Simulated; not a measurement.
The numbers below are computed, except where a source is named.
All-electron atom: P IV in [Ne] 3s1.75 3p0.25 (fractional occupations, a model configuration).

Level of theory: non-relativistic Kohn-Sham, exchange-only B88, spin-polarised, spherical densities, point nucleus; open shells are filled with parallel spins first (a radial shooting solver on a logarithmic mesh with Libxc functionals).

Energy parts (hartree):
| part | energy |
|---|---|
| total | -338.47991 |
| kinetic | 338.47991 |
| electron-nucleus | -789.98371 |
| Hartree | 134.65149 |
| exchange | -21.62759 |

Orbitals (lengths in bohr, moments of r in powers of bohr; r(max) is where P^2 peaks):
1s up: occ. 1; eigenvalue (hartree) -77.83692; <r> 0.1040; r(max) 0.06802
1s down: occ. 1; eigenvalue (hartree) -77.83331; <r> 0.1040; r(max) 0.06802
2s up: occ. 1; eigenvalue (hartree) -7.73146; <r> 0.5208; r(max) 0.4200
2s down: occ. 1; eigenvalue (hartree) -7.72656; <r> 0.5206; r(max) 0.4200
2p up: occ. 3; eigenvalue (hartree) -5.95877; <r> 0.4839; r(max) 0.3534
2p down: occ. 3; eigenvalue (hartree) -5.95319; <r> 0.4835; r(max) 0.3535
3s up: occ. 1; eigenvalue (hartree) -1.66473; <r> 1.675; r(max) 1.476
3s down: occ. 0.75; eigenvalue (hartree) -1.62192; <r> 1.679; r(max) 1.474
3p up: occ. 0.25; eigenvalue (hartree) -1.29245; <r> 1.842; r(max) 1.602
3p down: occ. 0; eigenvalue (hartree) -1.25156; <r> 1.855; r(max) 1.603
3d up: occ. 0; eigenvalue (hartree) -0.79625; <r> 2.226; r(max) 1.842
3d down: occ. 0; eigenvalue (hartree) -0.76188; <r> 2.274; r(max) 1.869
4s up: occ. 0; eigenvalue (hartree) -0.64383; <r> 3.775; r(max) 3.594

The highest occupied level is 3p up at -35.169 eV. The density falls to 0.001 e/bohr^3 at r = 3.12 bohr. Summed over all electrons, <r^2> = 9.034 bohr^2, which gives a Langevin (diamagnetic) susceptibility term of -7.16 x 10^-6 cm^3/mol. The electron density at the nucleus is 2195 e/bohr^3. Spin moment in Bohr magnetons: 0.5. Virial ratio -V/T = 2.00000. The spin density at the nucleus is 2.219 e/bohr^3 (1s 0.002, 2s -0.010, 3s 2.227), a Fermi contact field of 116 T.

The calculation behind this took 0.12 s of wall time on one thread of Arm Neoverse V1. The host was shared, so the time is rough.
